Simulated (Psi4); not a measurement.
Here is a job for Psi4.
```
memory 2 GB

molecule mol {
0 3
  N    -0.000000   -0.000000   -0.127957
  H     0.000000    0.000000    0.895702
}

set basis 6-311g**
set reference uks

energy('m06-2x')
print_variables()
```

Problem. Give the total energy at the level M06-2X/6-311G** in Psi4.

Solution. -55.2098 Eh

Problem. Predict the nuclear repulsion energy from M06-2X/6-311G**.

Solution. 3.6186 Eh

Problem. What is the computed dipole moment (M06-2X/6-311G**)?

Solution. 1.65 D

Problem. What number of basis functions does M06-2X/6-311G** give?

Solution. 24

Problem. Predict the <S^2> from M06-2X/6-311G**.

Solution. 2.006

These values belong to the state on which the SCF converged, which isn't shown to be the lowest.
